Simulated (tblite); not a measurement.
C5H7PS.
SMILES with atom numbers: `[CH3:1][c:2]1[p:3][cH:4][s:5][c:6]1[CH3:7]` (hydrogens: H8, H9, H10 on C1; H11 on C4; H12, H13, H14 on C7)

Calculated harmonic vibrations of the isolated species, GFN2-xTB (tblite), most abundant isotopes, no scaling. The method is semi-empirical: single wavenumbers can be off by several per cent or more.

Harmonic wavenumbers (cm⁻¹): 98.6, 131.8, 152.2, 238.6, 250.4, 322.5, 332.0, 464.8, 475.9, 488.6, 591.1, 681.3, 799.9, 814.7, 952.4, 978.1, 1019.1, 1029.9, 1093.9, 1119.0, 1168.6, 1217.7, 1398.5, 1404.9, 1467.0, 1473.7, 1479.1, 1481.7, 1529.5, 2985.2, 2988.7, 2999.9, 3004.0, 3035.8, 3049.3, 3117.2.

A = 2269, B = 2189, C = 1130 MHz; mass 130.001 u (most abundant isotopes); point group Cs, symmetry number 1.

Task: What is the zero-point energy?

Result: ½Σν̃ = 22918 cm⁻¹ = 65.53 kcal/mol.

Task: What is S at 200 K and 1 bar for an ideal gas of classical rigid rotors and harmonic oscillators?

Result: Translation 38.54, rotation 27.25, vibration 11.65: S = 77.4 cal/(mol K).

Task: And Cp and H(200 K) − H(0)?

Result: Cp = 23.37 cal/(mol K), of which vibrations give 15.43 (their classical limit is 36 R = 71.5); H(200 K) − H(0) = 3.01 kcal/mol without the zero-point energy, 1.42 from vibrations.

Task: How do the functions run with temperature in this model?

Result: 
| T (K) | S (cal/(mol K)) | Cp (cal/(mol K)) | H − H(0) (kcal/mol) | G − H(0) (kcal/mol) | ln q(vib) |
| --- | --- | --- | --- | --- | --- |
| 150 | 71.3 | 19.5 | 1.94 | -8.76 | 1.42 |
| 250 | 83.1 | 27.2 | 4.27 | -16.49 | 3.19 |
| 298.15 | 88.1 | 30.7 | 5.67 | -20.61 | 4.09 |
| 400 | 98.2 | 37.8 | 9.16 | -30.11 | 6.00 |
| 600 | 115.7 | 48.5 | 17.86 | -51.54 | 9.72 |
| 900 | 137.4 | 58.6 | 34.05 | -89.62 | 14.98 |

q(vib) and H(0) count from the zero-point level.

Task: What must be added to the electronic energy to get the Gibbs energy at 200 K and 1 bar?

Result: ZPE + [H(200 K) − H(0)] − T·S = 65.53 + 3.01 − 15.49 = 53.05 kcal/mol.

Hindered rotation and anharmonicity are outside this model.

The GFN2-xTB harmonic vibrations run behind this (14 atoms in its input) took 0.36 s (wall time) on one thread of Arm Neoverse V2. The host was shared with other jobs, which can slow a run.
